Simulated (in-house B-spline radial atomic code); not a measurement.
Radial electron density of Mt8+, [Rn] 5f14 6d1. Computed with an all-electron radial atomic-structure program (B-spline basis): Dirac-Kohn-Sham LC-wPBE, spherical fractional occupations, Fermi nucleus of rms radius 6.01962 fm.

Caution: exact exchange at fractional occupations of open shells leaves self-interaction of up to several eV.

Columns: r (bohr), 4πr²n(r) (electrons per bohr), bar.

```
0.000183    7.637 ##
0.000228    10.45 ##
0.000284    14.06 ###
0.000354    18.71 ####
0.000441    24.59 #####
0.000549    31.96 ######
0.000683    41.08 ########
 0.00085    52.26 ###########
 0.00106    65.86 #############
 0.00132    81.77 ################
 0.00164    99.75 ####################
 0.00204    119.6 ########################
 0.00254    140.4 ############################
 0.00317    160.6 ################################
 0.00394    177.4 ####################################
 0.00491    188.9 ######################################
 0.00611    192.7 #######################################
  0.0076    188.1 ######################################
 0.00946    177.3 ####################################
  0.0118    165.9 #################################
  0.0147    162.5 #################################
  0.0183    172.9 ###################################
  0.0227    194.7 #######################################
  0.0283    215.5 ###########################################
  0.0352    217.6 ############################################
  0.0439    198.6 ########################################
  0.0546    181.6 #####################################
   0.068    192.2 #######################################
  0.0846    218.1 ############################################
   0.105    214.3 ###########################################
   0.131      173 ###################################
   0.163    151.7 ###############################
   0.203    168.6 ##################################
   0.253    160.5 ################################
   0.315    107.7 ######################
   0.392    70.94 ##############
   0.488    68.65 ##############
   0.608    63.45 #############
   0.757    45.75 #########
   0.942    29.14 ######
    1.17    16.94 ###
    1.46    7.728 ##
    1.82    2.467 
    2.26   0.5333 
    2.82  0.06992 
    3.51 0.005326 
    4.37 0.0001899 
    5.43 2.484e-06
```

On this grid the curve has 4 maxima, near 0.00611, 0.0352, 0.0846, 0.203 bohr.

The 6d5/2 radial function P(r) = rR(r), positive near the nucleus, with its small component Q(r) (sign convention: Q ≈ (P' + κP/r)/2c):

```tsv
r (bohr)	P	Q
0.00491	0.001286	-0.0001721
0.0076	0.004136	-0.0005514
0.0118	0.01272	-0.00169
0.0183	0.03592	-0.00477
0.0283	0.08867	-0.01186
0.0439	0.1787	-0.0246
0.068	0.2476	-0.03777
0.105	0.13	-0.03397
0.163	-0.2195	-0.002261
0.253	-0.2728	0.0223
0.392	0.2989	0.004188
0.608	0.3914	-0.01421
0.942	-0.4803	-0.002593
1.46	-0.9534	0.00762
2.26	-0.4979	0.004651
3.51	-0.07243	0.0006895
5.43	-0.001748	1.631e-05
```

The run behind this took 10 s of wall time on one thread (processor not recorded).
